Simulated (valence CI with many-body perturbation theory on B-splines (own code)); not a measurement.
# Mt LXXI: calculated level list

Computed by valence CI with perturbative core correlation (CI+MBPT): three valence electrons over a frozen Dirac-Fock core [Kr], a basis of 7 s, 7 p, 8 d, 6 f, 4 g, 1 h functions for each j, with the one-electron correlation potential Σ1 (screened to all orders), the two-electron term Σ2, the three-electron term Σ3, Breit, model QED; selected single and double excitations, second order for the rest, scaled by the run's own slope (own B-spline code, finite nucleus).

No measured spectrum was set against this ion. As an estimate, large intervals hold to a few tenths of a per cent, small ones and those within an open d or f shell to about a per cent. The list stops below the first excitations out of the core. Only levels of the ground parity were solved; by the run's estimate the other parity begins above the list, which can be wrong where configurations are misplaced.

Levels 1 to 7 of 7, with energies above the lowest level, (4d3/2^3) J=3/2. "Leading %" is the weight of the configuration and term that name the level; weights of strongly mixed levels are sums over their largest components and can fall short, so below about 35 % the name and the second component can differ from the true leading terms, or belong to a minority configuration. In the jj column 3d3/2^4 stands for four electrons in 3d with j = 3/2. Lifetimes count E1, E2, E3, M1 and M2 decay at the calculated energies, and are blank where another channel may lead or the interval is too uncertain; long ones can be off by a factor of two.

```csv
No.,Configuration,Term,J,E (eV),Leading %,Lifetime,Leading jj
1,4d3,2D,3/2,0.00,44,,4d3/2^3 (100 %)
2,4d3,4F,5/2,133.86,77,38.3 ns,4d3/2^2 4d5/2 (100 %)
3,4d3,4P,3/2,137.41,38,49.6 ns,4d3/2^2 4d5/2 (100 %)
4,4d3,2H,9/2,140.71,51,,4d3/2^2 4d5/2 (100 %)
5,4d3,2G,7/2,141.26,51,20.3 μs,4d3/2^2 4d5/2 (100 %)
6,4d3,4P,1/2,141.27,55,134 ns,4d3/2^2 4d5/2 (100 %)
7,4d3,2D,5/2,157.90,54,667 ns,4d3/2^2 4d5/2 (100 %)
```

The ionisation energy to 4d2 3F_2 of the next ion comes out as 5257.5 eV (NIST: 5250 ± 60 eV (theoretical)). All 7 levels together are meant to be complete up to 240.35 eV.

Time and hardware: the calculation behind this took 53 s on one thread of Arm Neoverse N1. The host was shared with other jobs.
